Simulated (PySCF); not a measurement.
29Si chemical shifts

PySCF 2.14 calculation with GFN2-xTB structure and PBE0/pcSseg-1 with gauge-including orbitals; no solvent, rapidly exchanging positions averaged, non-relativistic, single conformer.

Shieldings were converted by a linear fit to measured shifts: 29Si (scatter 8.9 ppm rms, 25.8 ppm with the 6 outliers that the fit left out vs TMS, solution or neat liquid). Occasional misses reach two or three times the rms, and more in compound classes unlike the fitted ones.

Give the 29Si shifts of `[SiH3][C@H](Cl)[SiH2]c1ccco1`, `CO[SiH2][SiH]([SiH3])[SiH3]`, `CO[Si]([SiH3])([SiH3])[SiH3]`, `Cl[SiH2]Cl`, `C[SiH2][Si@](O)([SiH3])[SiH2]N`, `N#CC[Si@H](Cl)CC(Cl)(Cl)Cl`, `[SiH3]O[SiH2]C([SiH3])[SiH3]`, `C[Si@](O)([SiH2]N)[SiH2][SiH3]`, `C#CC1=C[SiH2]C=C[SiH2]1`.

## Answers


```tsv
compound	environment	δ (ppm)
[SiH3:1][C@H:2]([Cl:3])[SiH2:4][c:5]1[cH:6][cH:7][cH:8][o:9]1	Si4: silicon bonded to 2 C, 2 H	-49.4
[SiH3:1][C@H:2]([Cl:3])[SiH2:4][c:5]1[cH:6][cH:7][cH:8][o:9]1	Si1: silicon bonded to C, 3 H	-58.9
[CH3:1][O:2][SiH2:3][SiH:4]([SiH3:5])[SiH3:6]	Si3: silicon bonded to O, Si, 2 H	-16.8
[CH3:1][O:2][SiH2:3][SiH:4]([SiH3:5])[SiH3:6]	Si5/6: silicon bonded to Si, 3 H (×2)	-98.2
[CH3:1][O:2][SiH2:3][SiH:4]([SiH3:5])[SiH3:6]	Si4: silicon bonded to 3 Si, H	-127.4
[CH3:1][O:2][Si:3]([SiH3:4])([SiH3:5])[SiH3:6]	Si3: silicon bonded to O, 3 Si	-3.0
[CH3:1][O:2][Si:3]([SiH3:4])([SiH3:5])[SiH3:6]	Si4/5/6: silicon bonded to Si, 3 H (×3)	-102.4
Cl[SiH2]Cl	silicon bonded to 2 Cl, 2 H	-10.8
[CH3:1][SiH2:2][Si@:3]([OH:4])([SiH3:5])[SiH2:6][NH2:7]	Si3: silicon bonded to O, 3 Si	-6.5
[CH3:1][SiH2:2][Si@:3]([OH:4])([SiH3:5])[SiH2:6][NH2:7]	Si6: silicon bonded to N, Si, 2 H	-46.9
[CH3:1][SiH2:2][Si@:3]([OH:4])([SiH3:5])[SiH2:6][NH2:7]	Si2: silicon bonded to C, Si, 2 H	-71.6
[CH3:1][SiH2:2][Si@:3]([OH:4])([SiH3:5])[SiH2:6][NH2:7]	Si5: silicon bonded to Si, 3 H	-101.8
N#CC[Si@H](Cl)CC(Cl)(Cl)Cl	silicon bonded to 2 C, Cl, H	-6.9
[SiH3:1][O:2][SiH2:3][CH:4]([SiH3:5])[SiH3:6]	Si3: silicon bonded to C, O, 2 H	-23.0
[SiH3:1][O:2][SiH2:3][CH:4]([SiH3:5])[SiH3:6]	Si1: silicon bonded to O, 3 H	-41.8
[SiH3:1][O:2][SiH2:3][CH:4]([SiH3:5])[SiH3:6]	Si5/6: silicon bonded to C, 3 H (×2)	-65.0
[CH3:1][Si@:2]([OH:3])([SiH2:4][NH2:5])[SiH2:6][SiH3:7]	Si2: silicon bonded to C, O, 2 Si	4.6
[CH3:1][Si@:2]([OH:3])([SiH2:4][NH2:5])[SiH2:6][SiH3:7]	Si4: silicon bonded to N, Si, 2 H	-48.0
[CH3:1][Si@:2]([OH:3])([SiH2:4][NH2:5])[SiH2:6][SiH3:7]	Si7: silicon bonded to Si, 3 H	-104.3
[CH3:1][Si@:2]([OH:3])([SiH2:4][NH2:5])[SiH2:6][SiH3:7]	Si6: silicon bonded to 2 Si, 2 H	-110.7
[CH:1]#[C:2][C:3]1=[CH:4][SiH2:5][CH:6]=[CH:7][SiH2:8]1	Si8: silicon bonded to 2 C, 2 H, in a 6-membered ring	-64.7
[CH:1]#[C:2][C:3]1=[CH:4][SiH2:5][CH:6]=[CH:7][SiH2:8]1	Si5: silicon bonded to 2 C, 2 H, in a 6-membered ring	-66.6
```

Cost: 9 timed runs behind this (PBE0/pcSseg-1 NMR shielding; inputs of 5 to 20 atoms) needed 3.4 s to 1.9 min of wall time each (median 57 s), on one thread of various Arm Neoverse and Intel Xeon processors (where recorded). Some hosts were shared, so the times are rough.
